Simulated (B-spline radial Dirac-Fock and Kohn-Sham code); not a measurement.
# Mt⁹¹⁺: eigenvalues, ΔSCF and the reference

System: meitnerium as Mt⁹¹⁺, [Ne] 3s2 3p6 (predicted ground configuration).

The density-functional columns are spherical, spin-unpolarised Dirac-Kohn-Sham results without Breit or QED terms: −ε is minus the orbital energy of the initial state and ΔSCF the difference of two total energies. The reference in the last column comes from Dirac-Fock ΔSCF + Breit + QED. All numbers are from a radial atomic solver, in eV; a selection of levels is shown. For the 1s level of heavy atoms much of the gap between ΔSCF and the reference is the Breit and QED part, -1366.5 eV here; for other levels the error of the functional can be larger.

```csv
level,LDA −ε,LDA ΔSCF,Dirac-Fock
K (1s),186773.5,187901.1,186500.4
L1 (2s),44483.3,44757.4,44685.0
L2 (2p1/2),43627.0,43980.9,43705.5
L3 (2p3/2),34213.9,34467.5,34390.6
M1 (3s),17347.8,17457.0,17456.6
M2 (3p1/2),17013.6,17132.8,17054.9
M3 (3p3/2),14461.9,14561.0,14533.4
```

For the outermost level NIST gives 14500 ± 300 eV (theoretical); the differences from it are LDA −ε -38.09, LDA ΔSCF +61.05, Dirac-Fock +33.42 eV.

Values without a named source are computed, but for edge energies of neutral atoms, which are taken from tables.
